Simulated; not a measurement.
Reactions of H6Si2Te, SMILES `[SiH3][SiH2][TeH]`.

Gas-phase electronic energies from the program, PBE0-D4/def2-TZVP geometries. CBS: MP2 limit from def2 TZ/QZ plus the TZ coupled-cluster correction, frozen cores. This one scheme is used for every species. DFT in def2-TZVPP. Elements past krypton have def2 core potentials. For Ge, Se, Te outer-core shells are correlated without core-valence functions, which leaves a few kJ/mol of doubt a bond. Scalar relativity is left out up to krypton. One conformer a species, not always the lowest.

| reaction | CCSD(T)/CBS(def2) (eV) |
| --- | --- |
| `[SiH3][SiH2][TeH]` + NH₃ → `N[SiH2][TeH]` + SiH₄ | -0.46 |
| `[SiH3][SiH2][TeH]` + CH₃NH₂ → `NC[TeH]` + disilane | 1.02 |
| `[SiH3][SiH2][TeH]` + `[NH2][AlH2]` → `[AlH2][NH][SiH2][SiH3]` + H₂Te | 0.19 |
| `[SiH3][SiH2][TeH]` + `F[SiH3]` → `[SiH3][TeH]` + `F[SiH2][SiH3]` | ? |
| `[SiH3][SiH2][TeH]` + `[CH2]1[NH][AlH]1` → `[SiH3][SiH2][N]1[CH2][AlH]1` + H₂Te | -0.02 |
| `[SiH3][SiH2][TeH]` + `ClB[SeH]` → `[SiH3][Se]BCl` + `[SiH3][TeH]` | ? |
| `[SiH3][SiH2][TeH]` + `OCF` → `FCO[SiH2][SiH3]` + H₂Te | -0.08 |
| `[SiH3][SiH2][TeH]` + `[SH][GeH3]` → `[SiH3][SiH2][S][GeH3]` + H₂Te | 0.01 |
| `[SiH3][SiH2][TeH]` + `OBCl` → `[SiH3][SiH2]OBCl` + H₂Te | ? |

Fill in the missing values. (An estimate is asked.)

Computed: `[SiH3][SiH2][TeH]` + `F[SiH3]` → `[SiH3][TeH]` + `F[SiH2][SiH3]`: +0.15 eV; `[SiH3][SiH2][TeH]` + `ClB[SeH]` → `[SiH3][Se]BCl` + `[SiH3][TeH]`: -0.53 eV; `[SiH3][SiH2][TeH]` + `OBCl` → `[SiH3][SiH2]OBCl` + H₂Te: -0.09 eV.

Largest T1 diagnostic: 0.015, for `[CH2]1[NH][AlH]1`.

Wall-clock times of runs on species here (3 to 13 atoms): PBE0-D4/def2-TZVPP single point (23 runs), 0.25 to 5.5 s each on 2 to 4 threads; PBE0-D4/def2-TZVP vibrational analysis (17 runs), 1.5 s to 3.1 min each on 2 threads. They ran on various AMD EPYC, Arm Neoverse and Intel Xeon processors (where recorded). Some hosts were shared with other jobs. The program was a development build.
